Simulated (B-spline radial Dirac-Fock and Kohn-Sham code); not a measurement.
How the levels of astatine move as electrons are removed

Calculated with a radial finite-basis atomic code, using multi-electron Dirac-Fock with separately optimised hole states, Breit and Lamb-shift corrections added in first order. Each ion is free and in its tabulated ground configuration. Correlation and solid-state effects are left out.

Reference: At⁵⁵⁺, [Ar] 3d10 4s2, with K 98963.2 eV, L1 20661.3 eV, L2 19963.6 eV, M1 7314.9 eV, M3 6391.5 eV, Kα1 (K-L3) 81582.6 eV, Kβ1 (K-M3) 92571.7 eV. Shifts from it, in eV (a dash: the subshell is empty, belongs to an open shell averaged over j, or its hole state is left out as unreliable):

```
  ion  configuration        K       L1       L2      M1      M3     Kα1      Kβ1
At⁵⁶⁺  [Ar] 3d10 4s1   +110.1    +98.9   +103.7       –   +89.5   +7.91   +20.61
At⁵⁷⁺      [Ar] 3d10   +225.5   +201.6   +208.2  +176.2  +179.6  +20.25   +45.87
At⁵⁸⁺       [Ar] 3d9        ?        ?        ?       ?       ?       ?        ?
At⁵⁹⁺       [Ar] 3d8   +623.7   +585.6   +597.6  +465.6  +461.5  +34.33  +162.18
At⁶⁰⁺       [Ar] 3d7   +826.5   +780.8   +795.6  +612.1  +604.4  +41.85  +222.10
At⁶¹⁺       [Ar] 3d6  +1031.8   +978.0   +995.9  +759.9  +748.6  +49.70  +283.22
At⁶²⁺       [Ar] 3d5  +1239.6  +1177.4  +1198.4  +908.8  +894.0  +57.89  +345.52
```

Task: Give the missing shifts for At⁵⁸⁺.

Result: K +423.4, L1 +392.5, L2 +401.8, M1 +320.2, M3 +319.9, Kα1 +27.13, Kβ1 +103.43 (eV).

Over this range K (1s) moves by +1239.6 eV and Kα1 by +57.9 eV: a line is a difference of two levels that shift in the same direction.
